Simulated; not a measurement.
Reaction (formal exchange of groups at the In–C bond): `C[O][InH][CH2]F` + `CC#N` → `C[O][InH][C]#N` + `CCF`

Isolated molecules relaxed with PBE0-D4/def2-TZVP; ΔE leaves out vibrations. CBS: MP2 limit from def2 TZ/QZ plus the TZ coupled-cluster correction, frozen cores. This one scheme is used for every species. Functionals use def2-TZVPP. HSE06 is defined as in plane-wave codes. Elements past krypton have def2 core potentials. For In outer-core shells are correlated without core-valence functions, which leaves a few kJ/mol of doubt a bond. Each species was taken in one conformer, which may not be the lowest.

CCSD(T)/CBS gives -67.6 kJ/mol.

Q: Another level gave -54.7 kJ/mol. Which?
A. B2PLYP/def2-TZVPP
B. HSE06/def2-TZVPP
C. MP2/def2-TZVPP
D. PBE-D4/def2-TZVPP

A: B. HSE06 -54.7, PBE-D4 -46.5, B2PLYP -62.4, MP2/def2-TZVPP -69.9 kJ/mol.

Q: What do rigid-rotor, harmonic-oscillator terms from PBE0-D4/def2-TZVP frequencies (298.15 K, 1 bar) make of the CCSD(T)/CBS value? (Best estimate.)

A: The calculation gave: ΔZPE = +4.2 kJ/mol, ΔH = -64.3 kJ/mol, ΔS = -5 J/(mol·K), ΔG = -62.8 kJ/mol. Modes under 50 cm⁻¹ make the entropy rough.

Largest T1 diagnostic among the species: 0.017.

From BLYP to BHLYP (50 % exact exchange), in def2-TZVPP and without D4, ΔE moves by −16.0 kJ/mol. Leaving LDA and LC-ωPBE aside and taking each functional with its dispersion term where it has one, the values, not all of them listed here, spread over 19.0 kJ/mol, from PBE-QIDH to PBE-D4. LDA lies +4.8 kJ/mol from PBE without D4. In def2-TZVPP, CCSD(T) changes the Hartree–Fock value by +10.6 kJ/mol (the triples alone add +0.8 kJ/mol) and MP2 changes it by +10.8 kJ/mol.

CCSD(T)/CBS has its own doubt, a few kJ/mol and more with outer-core shells, so smaller differences from it don't rank the levels.

Wall times of runs on species here (6 to 11 atoms): PBE-D4/def2-TZVPP single point (4 runs), 0.45 to 2 s each on 2 to 4 threads; LC-wPBE/def2-TZVPP single point (3 runs), 0.6 to 2.3 s each on 4 threads; PBE0-D4/def2-TZVP relaxation (4 runs), 2.1 to 24 s each on 2 to 4 threads; PBE0-D4/def2-TZVP vibrational analysis (4 runs), 12 s to 2.3 min each on 2 to 4 threads. They ran on various Arm Neoverse and Intel Xeon processors (where recorded). Some hosts were shared, so the times are rough. The program was a development build.
